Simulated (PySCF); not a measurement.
Species: CoCp(AsH3)2, C5H11As2Co (singlet state).
Structure used (PBE0-D3(BJ)/def2-SVP), in Å, numbered top down from 1:
```xyz
19
C5H11As2Co angstrom
Co    -0.004    0.001   -0.087
C      1.119    0.438    1.562
C      0.763   -0.960    1.582
C     -0.643   -1.044    1.595
C     -1.153    0.303    1.568
C     -0.064    1.220    1.616
H      2.139    0.825    1.566
H      1.463   -1.794    1.590
H     -1.241   -1.953    1.613
H     -2.210    0.572    1.578
H     -0.129    2.305    1.662
As     1.622    0.004   -1.581
H      2.778   -0.987   -1.491
H      2.528    1.216   -1.792
H      1.341   -0.216   -3.059
As    -1.643    0.014   -1.565
H     -1.379   -0.189   -3.049
H     -2.557    1.224   -1.750
H     -2.794   -0.983   -1.473
```

Method: PBE0-D3(BJ)/def2-SVP geometry optimisation, gas phase (PySCF).

(1) Which atoms are bound to Co1, and at what distances?

(2) List the angles at Co1, the widest 15.

(3) Describe the arrangement about Co1 in numbers.

(4) What are the other bond lengths?

(5) Give some angles away from the centre.

## Answers

(1) 7 atoms: C5 2.038 Å, C2 2.042 Å, C3 2.073 Å, C4 2.081 Å, C6 2.095 Å, As16 2.207 Å, As12 2.208 Å. The nearest atom not counted as bound is H10, at 2.82 Å (others tie with it).

(2) 
| angle | degrees | distance of the outer atoms (Å) |
| --- | --- | --- |
| C5–Co1–As12 | 164.7 | 4.21 |
| C2–Co1–As16 | 161.4 | 4.19 |
| C3–Co1–As16 | 144.7 | 4.08 |
| C4–Co1–As12 | 140.7 | 4.04 |
| C6–Co1–As12 | 124.8 | 3.81 |
| C6–Co1–As16 | 121.3 | 3.75 |
| C4–Co1–As16 | 108.4 | 3.48 |
| C3–Co1–As12 | 105.8 | 3.42 |
| C2–Co1–As12 | 98.1 | 3.21 |
| C5–Co1–As16 | 97.1 | 3.18 |
| As12–Co1–As16 | 95.4 | 3.27 |
| C4–Co1–C6 | 68.0 | 2.34 |
| C3–Co1–C6 | 68.0 | 2.33 |
| C2–Co1–C4 | 67.9 | 2.30 |
| C3–Co1–C5 | 67.8 | 2.29 |

(3) Angles from 39.6° to 164.7°. Some of the bound atoms are bonded to each other. The Co–C distances aren't all alike: 2.038 to 2.095 Å.

(4) C2–C3, C4–C5 1.441 Å; C2–C6, C5–C6 1.422 Å; C2–H7 and 4 like bonds 1.089 Å; C3–C4 1.408 Å; As12–H13 and 5 like bonds 1.525 Å.

(5) Co1–C2–C3 70.6°, C3–C2–C6 109.1°, Co1–C3–C2 68.3°, Co1–C3–C4 70.5°, C2–C3–C4 107.7°, C2–C6–C5 106.4°.

Point group: near Cs, missed by 0.15 Å at most; the miss may be what the optimiser left on a soft mode. Charge 0, singlet. Not checked by PBE0-D3(BJ)/def2-SVP frequencies.

Time and hardware: the PBE0-D3(BJ)/def2-SVP geometry optimisation behind this (19 atoms in its input) needed 8.5 min on 2 threads of AMD EPYC 9R45, with a peak memory of 1.5 GiB. The host was shared, so the time is rough.
